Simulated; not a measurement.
`C[SiH2]C[AsH2]` → `[SiH3]C[AsH2]` + `[CH2]` (triplet)  (formal loss of a carbene)

Gas-phase electronic energies from the program, PBE0-D4/def2-TZVP geometries. CCSD(T)/CBS adds triple-zeta CCSD(T) − MP2 to the extrapolated MP2 energy (def2 sets, frozen cores). This one scheme is used for every species. DFT in def2-TZVPP. Triplets are unrestricted, without spin–orbit coupling. For As outer-core shells are correlated without core-valence functions, which leaves a few kJ/mol of doubt a bond. Scalar relativity is left out up to krypton. One conformer a species, not always the lowest.

CCSD(T)/CBS gives +475.7 kJ/mol.

Problem. Another level gave +476.1 kJ/mol. Which?
A. ωB97X-V/def2-TZVPP
B. HF/def2-TZVPP
C. SCS-MP2/def2-TZVPP
D. PBE0/def2-TZVPP

Solution. C. SCS-MP2/def2-TZVPP 476.1, ωB97X-V 484.9, HF/def2-TZVPP 324.0, PBE0 467.1 kJ/mol.

Largest T1 diagnostic among the species: 0.011.

The D4 term adds +11.4 kJ/mol with B3LYP and +6.3 kJ/mol with PBE0; it sums over pairs of atoms, weighted by their polarisabilities, and B3LYP, whose exchange is more repulsive, gets the larger term. In def2-TZVPP, CCSD(T) changes the Hartree–Fock value by +139.3 kJ/mol (the triples alone add +11.3 kJ/mol) and MP2 changes it by +154.5 kJ/mol. From PBE to PBE0 (25 % exact exchange), in def2-TZVPP and without D4, ΔE moves by −6.8 kJ/mol.

B3LYP here is the variant with VWN-RPA as its local correlation; programs differ in this.

CCSD(T)/CBS has its own doubt, a few kJ/mol and more with outer-core shells, so smaller differences from it don't rank the levels.

Wall times of runs on species here (3 to 13 atoms): PBE0-D4/def2-TZVPP single point (3 runs), 0.5 to 5.5 s each on 2 to 4 threads; wB97X-V/def2-TZVPP single point (3 runs), 0.96 to 13 s each on 2 to 4 threads; PBE0-D4/def2-TZVP vibrational analysis (2 runs), 1.9 s to 3.5 min each on 2 threads; CCSD(T)/def2-TZVPP single point (3 runs), 1 s to 4 min each on 2 to 4 threads. They ran on various AMD EPYC and Arm Neoverse processors. The hosts were shared, and the program was a development build.
